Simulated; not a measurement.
Calculated with an electronic-structure code (gas phase, PBE0-D4/def2-TZVP geometries, no zero-point term in ΔE). CCSD(T)/CBS is the MP2 limit (def2-TZVPP, def2-QZVPP) plus CCSD(T) − MP2 in def2-TZVPP, frozen cores. Each species was taken in one conformer, which may not be the lowest.

`OC1([SiH2]F)BC1` + `CN[SiH2]O` → `CN([SiH2]O)[SiH2]F` + `OC1BC1`  (ligand exchange at the Si–C bond)

| level | ΔE (kJ/mol) |
| --- | --- |
| HF/CBS(def2) | -77.2 |
| MP2/CBS(def2) | -69.9 |

Problem. What does CCSD(T)/CBS give? (An estimate is asked.)

Solution. Computed: -68.5 kJ/mol. The listed levels differ from it by -8.7, -1.4 kJ/mol.

Largest T1 diagnostic among the species: 0.013.

From PBE to PBE0 (25 % exact exchange), in def2-TZVPP and without D4, ΔE moves by −6.1 kJ/mol. In def2-TZVPP, CCSD(T) changes the Hartree–Fock value by +6.6 kJ/mol (the triples alone add +1.4 kJ/mol) and MP2 changes it by +5.2 kJ/mol.

CCSD(T)/CBS has its own doubt, a few kJ/mol and more with outer-core shells, so smaller differences from it don't rank the levels.

Wall times of runs on species here: CCSD(T)/def2-TZVPP single point (4 runs), 62 s to 5.7 min each. They ran on 2 to 4 threads of Arm Neoverse V1 or Arm Neoverse V2 (where recorded), plus one NVIDIA H100 GPU for one of the runs. Some shared hosts and GPUs; development build.
